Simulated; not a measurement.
Molecule: CN, charge 0, multiplicity 2. 
Geometry from a B3LYP-D3(BJ)/def2-TZVP optimisation:
```xyz
2

C      0.0000     0.0000    -0.6258
N      0.0000     0.0000     0.5364
```
Charge 0, spin multiplicity 2.

Basis-set convergence of Hartree-Fock and CCSD(T) correlation energies (hartree) with the program. Cores are frozen in MP2, double hybrids, RPA and coupled cluster. Open shells: UHF or UKS. Spin-orbit coupling is left out. Non-relativistic.

| basis | functions | E(HF) | E(corr, CCSD(T)) |
|---|---|---|---|
| def2-SVPD | 40 | -92.13230 | -0.28354 |
| def2-TZVPPD | 74 | -92.23913 | -0.33011 |
| def2-QZVPPD | 126 | [?] | [?] |

### Question
Complete the blanks.

### Answer

- def2-QZVPPD, E(HF): -92.24267
- def2-QZVPPD, E(corr, CCSD(T)): -0.34748
